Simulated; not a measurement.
`CB(F)CCl` + SiH₄ → `CB(F)[SiH3]` + `CCl`  (formal exchange of groups at a B–C bond)

Program: an electronic-structure code. Geometries: PBE0-D4/def2-TZVP. ΔE: electronic, gas phase. CBS: MP2 limit from def2 TZ/QZ plus the TZ coupled-cluster correction, frozen cores. This one scheme is used for every species. DFT in def2-TZVPP. One conformer a species, not always the lowest.

Problem. Is it downhill or uphill in electronic energy at CCSD(T)/CBS, and by how much? (Best estimate.)

Solution. The calculation gave: Uphill: ΔE = +32.0 kJ/mol.

Problem. What do these levels give: ωB97M-V, CCSD/def2-TZVPP, CCSD(T)/def2-TZVPP, HF/def2-QZVPP, MP2/def2-QZVPP, MP2/CBS(def2)? (An estimate is asked.)

Solution. The program gave: ωB97M-V 35.7, CCSD/def2-TZVPP 34.4, CCSD(T)/def2-TZVPP 34.6, HF/def2-QZVPP 35.7, MP2/def2-QZVPP 37.4, MP2/CBS(def2) 36.4 kJ/mol.

Largest T1 diagnostic among the species: 0.013.

From PBE to PBE0 (25 % exact exchange), in def2-TZVPP and without D4, ΔE moves by +3.4 kJ/mol.

Wall times of runs on species here (5 to 10 atoms): PBE0-D4/def2-TZVPP single point (4 runs), 0.45 to 3.4 s each; CCSD(T)/def2-TZVPP single point (4 runs), 1 s to 2.4 min each. They ran on 2 to 4 threads of Arm Neoverse V2 (where recorded). Some hosts were shared, so the times are rough. The program was a development build.
